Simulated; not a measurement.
Reactions of CH8AlBOSi (`CO[SiH2][BH][AlH2]`).

Calculated with an electronic-structure code (gas phase, PBE0-D4/def2-TZVP geometries, no zero-point term in ΔE). CCSD(T)/CBS is the MP2 limit (def2-TZVPP, def2-QZVPP) plus CCSD(T) − MP2 in def2-TZVPP, frozen cores. This one scheme is used for every species. DFT in def2-TZVPP. For Ge, Se outer-core shells are correlated without core-valence functions, which leaves a few kJ/mol of doubt a bond. Scalar relativity is left out up to krypton. Each species was taken in one conformer, which may not be the lowest.

| reaction | PBE0-D4 (kcal/mol) | CCSD(T)/CBS(def2) (kcal/mol) |
| --- | --- | --- |
| `CO[SiH2][BH][AlH2]` + `CC(=O)O` → `CO[SiH2]OC(C)=O` + `[BH2][AlH2]` | -21.6 | -26.0 |
| `CO[SiH2][BH][AlH2]` + H₂ → `[BH2][AlH2]` + `CO[SiH3]` | -4.2 | -6.0 |
| `CO[SiH2][BH][AlH2]` + `O[Si](O)(O)O` → `O[Si](O)(O)[O][AlH2]` + `B[SiH2]OC` | -38.4 | -42.5 |
| `CO[SiH2][BH][AlH2]` + `[SH][GeH3]` → `CO[SiH2][S][GeH3]` + `[BH2][AlH2]` | -17.9 | -19.8 |
| `CO[SiH2][BH][AlH2]` + `C[SeH]` → `C[Se][BH][AlH2]` + `CO[SiH3]` | -28.2 | -29.8 |
| `CO[SiH2][BH][AlH2]` + CH₃NH₂ → `CN[BH][AlH2]` + `CO[SiH3]` | -37.5 | -38.9 |
| `CO[SiH2][BH][AlH2]` → `[BH2][AlH2]` + `CO[SiH]` | 44.3 | 40.8 |
| `CO[SiH2][BH][AlH2]` + `CC(C)N` → `CC(C)[NH][AlH2]` + `B[SiH2]OC` | -24.4 | -27.2 |
| `CO[SiH2][BH][AlH2]` + H₂ → `B[SiH2]OC` + `[AlH3]` | -5.6 | -7.2 |
| `CO[SiH2][BH][AlH2]` + HCl → `[AlH2][BH]Cl` + `CO[SiH3]` | -23.5 | -25.0 |

Largest T1 diagnostic: 0.015, for `CO[SiH]`.

Wall times of runs on species here (2 to 15 atoms): PBE0-D4/def2-TZVPP single point (21 runs), 0.05 to 7 s each on 2 to 4 threads, plus one NVIDIA H100 GPU for 2 of the runs; PBE0-D4/def2-TZVP vibrational analysis (17 runs), 0.15 s to 6 min each on 2 to 4 threads. They ran on various AMD EPYC, Arm Neoverse and Intel Xeon processors (where recorded). Some hosts and some GPUs were shared, and the program was a development build.
